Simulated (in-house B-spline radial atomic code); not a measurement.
Inner levels of einsteinium as electrons are removed. A shift is the extra binding of the orbital against the neutral atom ([Rn] 5f5/2(6) 5f7/2(5) 7s2). The density at the nucleus is averaged over the nuclear charge. Computed with a B-spline radial code for spherical atoms: Dirac-Hartree-Fock, jj configuration that fills j = l - 1/2 first, finite nuclei.

A number in brackets counts the electrons of a j subshell.

```json
{"ion": "Es30+", "configuration": "[Xe] 4f14 5d3/2(1)", "shift of 3s1/2 (eV)": "860.23", "shift of 1s1/2 (eV)": "874.27", "shift of 3d3/2 (eV)": "860.95", "radius of 3s1/2 (bohr)": "0.13124", "radius of 1s1/2 (bohr)": "0.012201", "radius of 3d3/2 (bohr)": "0.12267", "Σ<r²> (bohr²)": "7.3577", "change of density at nucleus (bohr⁻³)": "1195.59"}
{"ion": "Es31+", "configuration": "[Xe] 4f14", "shift of 3s1/2 (eV)": "906.57", "shift of 1s1/2 (eV)": "923.12", "shift of 3d3/2 (eV)": "907.1", "radius of 3s1/2 (bohr)": "0.13123", "radius of 1s1/2 (bohr)": "0.012201", "radius of 3d3/2 (bohr)": "0.12265", "Σ<r²> (bohr²)": "6.8517", "change of density at nucleus (bohr⁻³)": "1889.29"}
{"ion": "Es32+", "configuration": "[Kr] 4d10 4f14 5s2 5p1/2(2) 5p3/2(3)", "shift of 3s1/2 (eV)": "954.32", "shift of 1s1/2 (eV)": "975.46", "shift of 3d3/2 (eV)": "955.22", "radius of 3s1/2 (bohr)": "0.13122", "radius of 1s1/2 (bohr)": "0.012201", "radius of 3d3/2 (bohr)": "0.12263", "Σ<r²> (bohr²)": "6.391", "change of density at nucleus (bohr⁻³)": "2742.8"}
{"ion": "Es33+", "configuration": "[Kr] 4d10 4f14 5s2 5p1/2(2) 5p3/2(2)", "shift of 3s1/2 (eV)": "1002.61", "shift of 1s1/2 (eV)": "1028.52", "shift of 3d3/2 (eV)": "1003.92", "radius of 3s1/2 (bohr)": "0.1312", "radius of 1s1/2 (bohr)": "0.012201", "radius of 3d3/2 (bohr)": "0.1226", "Σ<r²> (bohr²)": "5.9405", "change of density at nucleus (bohr⁻³)": "3614.45"}
{"ion": "Es34+", "configuration": "[Kr] 4d10 4f14 5s2 5p1/2(2) 5p3/2(1)", "shift of 3s1/2 (eV)": "1051.46", "shift of 1s1/2 (eV)": "1082.28", "shift of 3d3/2 (eV)": "1053.17", "radius of 3s1/2 (bohr)": "0.13119", "radius of 1s1/2 (bohr)": "0.012201", "radius of 3d3/2 (bohr)": "0.12258", "Σ<r²> (bohr²)": "5.4998", "change of density at nucleus (bohr⁻³)": "4504.11"}
{"ion": "Es35+", "configuration": "[Kr] 4d10 4f14 5s2 5p1/2(2)", "shift of 3s1/2 (eV)": "?", "shift of 1s1/2 (eV)": "?", "shift of 3d3/2 (eV)": "?", "radius of 3s1/2 (bohr)": "?", "radius of 1s1/2 (bohr)": "?", "radius of 3d3/2 (bohr)": "?", "Σ<r²> (bohr²)": "?", "change of density at nucleus (bohr⁻³)": "?"}
{"ion": "Es36+", "configuration": "[Kr] 4d10 4f14 5s2 5p1/2(1)", "shift of 3s1/2 (eV)": "?", "shift of 1s1/2 (eV)": "?", "shift of 3d3/2 (eV)": "?", "radius of 3s1/2 (bohr)": "?", "radius of 1s1/2 (bohr)": "?", "radius of 3d3/2 (bohr)": "?", "Σ<r²> (bohr²)": "?", "change of density at nucleus (bohr⁻³)": "?"}
{"ion": "Es37+", "configuration": "[Kr] 4d10 4f14 5s2", "shift of 3s1/2 (eV)": "?", "shift of 1s1/2 (eV)": "?", "shift of 3d3/2 (eV)": "?", "radius of 3s1/2 (bohr)": "?", "radius of 1s1/2 (bohr)": "?", "radius of 3d3/2 (bohr)": "?", "Σ<r²> (bohr²)": "?", "change of density at nucleus (bohr⁻³)": "?"}
{"ion": "Es38+", "configuration": "[Kr] 4d10 4f14 5s1", "shift of 3s1/2 (eV)": "1263.57", "shift of 1s1/2 (eV)": "1322.3", "shift of 3d3/2 (eV)": "1267.02", "radius of 3s1/2 (bohr)": "0.13113", "radius of 1s1/2 (bohr)": "0.012201", "radius of 3d3/2 (bohr)": "0.12246", "Σ<r²> (bohr²)": "4.0206", "change of density at nucleus (bohr⁻³)": "-12556"}
{"ion": "Es39+", "configuration": "[Kr] 4d10 4f14", "shift of 3s1/2 (eV)": "1318.57", "shift of 1s1/2 (eV)": "1384.49", "shift of 3d3/2 (eV)": "1323.09", "radius of 3s1/2 (bohr)": "0.13112", "radius of 1s1/2 (bohr)": "0.012201", "radius of 3d3/2 (bohr)": "0.12242", "Σ<r²> (bohr²)": "3.6908", "change of density at nucleus (bohr⁻³)": "-28208.5"}
{"ion": "Es40+", "configuration": "[Kr] 4d10 4f5/2(6) 4f7/2(7)", "shift of 3s1/2 (eV)": "1403.49", "shift of 1s1/2 (eV)": "1467.5", "shift of 3d3/2 (eV)": "1408.79", "radius of 3s1/2 (bohr)": "0.13109", "radius of 1s1/2 (bohr)": "0.012201", "radius of 3d3/2 (bohr)": "0.12239", "Σ<r²> (bohr²)": "3.5441", "change of density at nucleus (bohr⁻³)": "-27329.4"}
{"ion": "Es41+", "configuration": "[Kr] 4d10 4f5/2(6) 4f7/2(6)", "shift of 3s1/2 (eV)": "1489.78", "shift of 1s1/2 (eV)": "1551.92", "shift of 3d3/2 (eV)": "1495.91", "radius of 3s1/2 (bohr)": "0.13106", "radius of 1s1/2 (bohr)": "0.012201", "radius of 3d3/2 (bohr)": "0.12235", "Σ<r²> (bohr²)": "3.4024", "change of density at nucleus (bohr⁻³)": "-26417.6"}
{"ion": "Es42+", "configuration": "[Kr] 4d10 4f5/2(6) 4f7/2(5)", "shift of 3s1/2 (eV)": "1577.45", "shift of 1s1/2 (eV)": "1637.76", "shift of 3d3/2 (eV)": "1584.45", "radius of 3s1/2 (bohr)": "0.13103", "radius of 1s1/2 (bohr)": "0.012201", "radius of 3d3/2 (bohr)": "0.12231", "Σ<r²> (bohr²)": "3.2653", "change of density at nucleus (bohr⁻³)": "-25473.1"}
{"ion": "Es43+", "configuration": "[Kr] 4d10 4f5/2(6) 4f7/2(4)", "shift of 3s1/2 (eV)": "1666.48", "shift of 1s1/2 (eV)": "1725", "shift of 3d3/2 (eV)": "1674.39", "radius of 3s1/2 (bohr)": "0.13099", "radius of 1s1/2 (bohr)": "0.012201", "radius of 3d3/2 (bohr)": "0.12226", "Σ<r²> (bohr²)": "3.1326", "change of density at nucleus (bohr⁻³)": "-24496.2"}
{"ion": "Es44+", "configuration": "[Kr] 4d10 4f5/2(6) 4f7/2(3)", "shift of 3s1/2 (eV)": "1756.86", "shift of 1s1/2 (eV)": "1813.66", "shift of 3d3/2 (eV)": "1765.74", "radius of 3s1/2 (bohr)": "0.13095", "radius of 1s1/2 (bohr)": "0.012201", "radius of 3d3/2 (bohr)": "0.12222", "Σ<r²> (bohr²)": "3.0042", "change of density at nucleus (bohr⁻³)": "-23486.6"}
{"ion": "Es45+", "configuration": "[Kr] 4d10 4f5/2(6) 4f7/2(2)", "shift of 3s1/2 (eV)": "1848.59", "shift of 1s1/2 (eV)": "1903.72", "shift of 3d3/2 (eV)": "1858.47", "radius of 3s1/2 (bohr)": "0.13091", "radius of 1s1/2 (bohr)": "0.012201", "radius of 3d3/2 (bohr)": "0.12217", "Σ<r²> (bohr²)": "2.8798", "change of density at nucleus (bohr⁻³)": "-22444.3"}
{"ion": "Es46+", "configuration": "[Kr] 4d10 4f5/2(6) 4f7/2(1)", "shift of 3s1/2 (eV)": "1941.65", "shift of 1s1/2 (eV)": "1995.19", "shift of 3d3/2 (eV)": "1952.59", "radius of 3s1/2 (bohr)": "0.13086", "radius of 1s1/2 (bohr)": "0.012201", "radius of 3d3/2 (bohr)": "0.12211", "Σ<r²> (bohr²)": "2.7592", "change of density at nucleus (bohr⁻³)": "-21369.6"}
{"ion": "Es47+", "configuration": "[Kr] 4d10 4f5/2(6)", "shift of 3s1/2 (eV)": "2036.03", "shift of 1s1/2 (eV)": "2088.05", "shift of 3d3/2 (eV)": "2048.09", "radius of 3s1/2 (bohr)": "0.13081", "radius of 1s1/2 (bohr)": "0.012201", "radius of 3d3/2 (bohr)": "0.12205", "Σ<r²> (bohr²)": "2.6423", "change of density at nucleus (bohr⁻³)": "-20262"}
{"ion": "Es48+", "configuration": "[Kr] 4d10 4f5/2(5)", "shift of 3s1/2 (eV)": "2133.03", "shift of 1s1/2 (eV)": "2183.82", "shift of 3d3/2 (eV)": "2143.17", "radius of 3s1/2 (bohr)": "0.13076", "radius of 1s1/2 (bohr)": "0.012201", "radius of 3d3/2 (bohr)": "0.12192", "Σ<r²> (bohr²)": "2.5309", "change of density at nucleus (bohr⁻³)": "-19064.4"}
```

(1) Fill in the row of Es35+.

(2) Fill in the row of Es36+.

(3) Fill in the row of Es37+.

Results:

(1) shift of 3s1/2 (eV): 1100.85; shift of 1s1/2 (eV): 1136.76; shift of 3d3/2 (eV): 1102.98; radius of 3s1/2 (bohr): 0.13118; radius of 1s1/2 (bohr): 0.012201; radius of 3d3/2 (bohr): 0.12255; Σ<r²> (bohr²): 5.0686; change of density at nucleus (bohr⁻³): 5411.76.

(2) shift of 3s1/2 (eV): 1154.67; shift of 1s1/2 (eV): 1198.38; shift of 3d3/2 (eV): 1156.94; radius of 3s1/2 (bohr): 0.13115; radius of 1s1/2 (bohr): 0.012201; radius of 3d3/2 (bohr): 0.12252; Σ<r²> (bohr²): 4.7089; change of density at nucleus (bohr⁻³): 4071.85.

(3) shift of 3s1/2 (eV): 1209.09; shift of 1s1/2 (eV): 1260.83; shift of 3d3/2 (eV): 1211.5; radius of 3s1/2 (bohr): 0.13113; radius of 1s1/2 (bohr): 0.012201; radius of 3d3/2 (bohr): 0.12249; Σ<r²> (bohr²): 4.3567; change of density at nucleus (bohr⁻³): 2681.58.

Time and hardware: 20 timed runs behind this took 0.53 to 2.1 s of wall time each (median 0.93 s), on one thread (processor not recorded).
